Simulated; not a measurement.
Isolated molecules relaxed with PBE0-D4/def2-TZVP; ΔE leaves out vibrations. CCSD(T)/CBS adds triple-zeta CCSD(T) − MP2 to the extrapolated MP2 energy (def2 sets, frozen cores). This one scheme is used for every species. Functionals use def2-TZVPP. Each species was taken in one conformer, which may not be the lowest.

`[CH3][Al]([F])[BH]O` + CH₃SH → `C[S][Al]([CH3])[F]` + `BO`  (cleavage of the Al–B bond)

`[CH3][Al]([F])[BH]O`:

Cartesian coordinates in Å:
```
C 0.800 -0.804 1.589
Al 0.656 -0.389 -0.308
F 1.750 -1.149 -1.306
B -0.710 0.960 -1.275
O -2.039 0.740 -1.109
H 1.153 -1.825 1.757
H 1.521 -0.134 2.072
H -0.153 -0.676 2.111
H -0.380 1.903 -1.957
H -2.597 1.373 -1.573
```

CH₃SH:

Cartesian coordinates in Å:
```
C -0.130 -0.368 0.298
S 0.011 0.484 -1.288
H 0.849 -0.585 0.724
H -0.635 -1.312 0.092
H -0.732 0.201 1.006
H 0.636 1.580 -0.833
```

`C[S][Al]([CH3])[F]`:

```xyz
11

C    -1.643   -0.193   -1.084
S    -0.765    1.399   -1.237
Al    0.899    1.088    0.115
C     1.215   -0.533    1.132
F     1.941    2.363    0.242
H    -2.640   -0.007   -0.686
H    -1.125   -0.890   -0.427
H    -1.729   -0.639   -2.074
H     1.354   -1.399    0.478
H     0.379   -0.762    1.798
H     2.114   -0.427    1.744
```

`BO`:

Cartesian coordinates in Å:
```
B 0.353 0.110 0.201
O -0.864 -0.453 0.062
H 0.873 0.012 1.274
H 0.874 0.679 -0.720
H -1.237 -0.347 -0.817
```

| level | ΔE (eV) |
| --- | --- |
| CAM-B3LYP | -1.47 |
| LC-ωPBE | -1.45 |
| CCSD(T)/def2-TZVPP | -1.51 |
| MP2/CBS(def2) | -1.66 |

Question: What does CCSD(T)/CBS give? (Estimate.)

Answer: The calculation gave: -1.54 eV. The listed levels differ from it by 0.07, 0.09, 0.03, -0.12 eV.

Largest T1 diagnostic among the species: 0.014.

The D4 term adds −0.06 eV with B3LYP and −0.03 eV with PBE0; it sums over pairs of atoms, weighted by their polarisabilities, and B3LYP, whose exchange is more repulsive, gets the larger term. At CCSD(T), def2-SVP lies +0.05 eV from the extrapolated value and def2-TZVPP +0.03 eV. From BLYP to BHLYP (50 % exact exchange), in def2-TZVPP and without D4, ΔE moves by −0.11 eV.

B3LYP here is the variant with VWN-RPA as its local correlation; programs differ in this.

CCSD(T)/CBS has its own doubt, a few kJ/mol and more with outer-core shells, so smaller differences from it don't rank the levels.

Wall-clock times of runs on species here (5 to 11 atoms): LC-wPBE/def2-TZVPP single point (2 runs), 0.4 to 1.6 s each on 4 threads; PBE0-D4/def2-TZVPP single point (4 runs), 0.35 to 1.8 s each on 2 to 4 threads; CCSD(T)/def2-SVP single point (4 runs), 0.2 to 2.5 s each on 2 to 4 threads; CCSD(T)/def2-TZVPP single point (4 runs), 1.4 to 62 s each on 2 to 4 threads; PBE0-D4/def2-TZVP relaxation (4 runs), 2.7 s to 1.7 min each on 2 to 4 threads; PBE0-D4/def2-TZVP vibrational analysis (4 runs), 7.5 to 74 s each on 2 to 4 threads. They ran on various AMD EPYC and Intel Xeon processors (where recorded). Some hosts were shared with other jobs. The program was a development build.
